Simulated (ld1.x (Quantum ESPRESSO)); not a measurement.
## Am (Z = 95): variants of one TM potential

Base potential:

ld1.x (Quantum ESPRESSO) 7.5 input, shortened:

```
&input
   title='Am', zed=95., rel=2, dft='PZ', iswitch=3,
   config='[Rn] 5f7 6d0 7s1 7p0', rel_dist='average'
 /
 &inputp
   pseudotype=2, tm=.true., lloc=1,
   nlcc=.false.
 /
3
6S  1  0   2.00   0.00  2.05  2.05  0.0
6D  3  2   0.00   0.00  3.30  3.30  0.0
6P  2  1   6.00   0.00  1.55  1.55  0.0
 &test
   configts(1)='6s2 6p6 6d0 7s1 7p0'
 /
```

Open shells are filled in proportion to 2j + 1 (rel_dist='average').

Occupied shells without a wave of their own: 7s. They enter only through the test configuration that unscreens the potential.

All-electron outer shells of the reference configuration (LDA (PZ), scalar-relativistic, ld1.x):

| shell | level (eV) | outermost node (bohr) | outermost maximum (bohr) |
| --- | --- | --- | --- |
| 6s | -57.48 | 0.73 | 1.26 |
| 6p | -29.43 | 0.83 | 1.52 |
| 7s | -9.34 | 1.65 | 3.23 |
| 5f | -9.03 | 0.41 | 0.96 |
| 6d | -7.00 | 1.01 | 2.33 |
| 7p | -5.22 | 2.11 | 4.41 |

Cutoffs, loose and tight: the cutoffs (Ry, on a coarse ladder) from which the occupation-weighted sum of valence levels, in a spherical-Bessel basis at the reference potential, stays within 10 and 1 mRy of its value at 400 Ry. They do not see the model core or the augmentation charge, which bear on the density cutoff. Test errors are all-electron minus pseudo excitation energies from the reference, over the configurations 6s2 6p6 6d0 7s2 7p0; 6s2 6p6 6d0 7s0 7p0; 6s2 6p6 6d0 7s1.5 7p0; 6s2 6p5 6d0 7s2 7p0; 6s2 6p6 6d1 7s0 7p0; 6s2 6p6 6d1 7s1 7p0; 6s2 6p6 6d0.5 7s1.5 7p0. A dash means not determined; rows that change the core or the reference have their own tests.

Cutoffs are not given where the Bessel-basis levels miss the radial ones by over 6 mRy, ghosts where they miss by over 20 mRy; a channel whose overlap is not positive is not tested.

On the changes marked as counting shells twice: ld1.x takes every shell without a wave as core, so the model core holds the marked electrons as well and exchange and correlation see them twice. This cancels in the reference configuration, but the file is broken for other ones, and its errors say nothing about a proper core correction.

| change | outcome | cutoff, loose | cutoff, tight | bound ghosts | largest test error (meV) |
| --- | --- | --- | --- | --- | --- |
| base | generated, misses its reference levels by 7.79 eV | – | – | not determined | +903 |
| wave 6p (bound): rc 1.55 bohr becomes 6p (bound): rc 1.02 bohr | generated, misses its reference levels by 9.55 eV | – | – | not determined | +2869 |
| core [Xe] 4f14 5d10, valence charge 17; reference 5f7 6s2 6p6 6d0 7s2 7p0; waves now 6p (bound): rc 3.00 bohr; 6d (bound): rc 4.20 bohr; 5f (bound): rc 1.00 bohr; 6s (bound): rc 1.65 bohr; local potential the s channel | generated | – | – | not determined | -656 over the solved tests; 1 of 7 tests not solved or not reliable |
| functional PBE | generated, misses its reference levels by 7.72 eV | – | – | not determined | +874 |
| wave 6d (bound): rc 3.30 bohr becomes 6d (bound): rc 4.88 bohr | generated, misses its reference levels by 7.79 eV | – | – | not determined | +903 |
| type RRKJ; local potential all-electron potential smoothed inside 3.10 bohr (lloc = -1); rho0 0.001 | failed: compute_phi: phi has nodes before r_c | – | – | – | – |
| core correction a·sin(br)/r model core inside 1.88 bohr (7s counted twice) | generated, misses its reference levels by 7.79 eV | – | – | not determined | +798 |
| wave 6s (bound): rc 2.05 bohr becomes 6s (bound): rc 2.80 bohr | generated, misses its reference levels by 7.79 eV | – | – | not determined | +1927 |
| local potential the d channel | generated, misses its reference levels by 1.23 eV | 55 Ry | 90 Ry | none | -1668 |
| type ultrasoft; waves now 6s (bound): rcut 1.80, rcutus 2.05 bohr; 7s (bound): rcut 1.80, rcutus 2.05 bohr; 6p (bound): rc 1.55 bohr; 7p (bound): rc 1.55 bohr; 6d (bound): rcut 2.85, rcutus 3.30 bohr; 6d channel at 1.85 Ry: rcut 2.85, rcutus 3.30 bohr; local potential all-electron potential smoothed inside 2.10 bohr (lloc = -1); augmentation PSQ, inside the norm-conserving radii | failed: chargeps: negative rho | – | – | – | – |
| functional PBEsol | generated, misses its reference levels by 7.75 eV | – | – | not determined | +902 |
| wave 6d (bound): rc 3.30 bohr becomes 6d (bound): rc 4.16 bohr | generated, misses its reference levels by 7.79 eV | – | – | not determined | +903 |

Time and hardware: 12 timed runs behind this (2 unconverged or failed) lasted 0.23 to 5 s of wall time each (median 2.7 s), on one thread (processor not recorded).
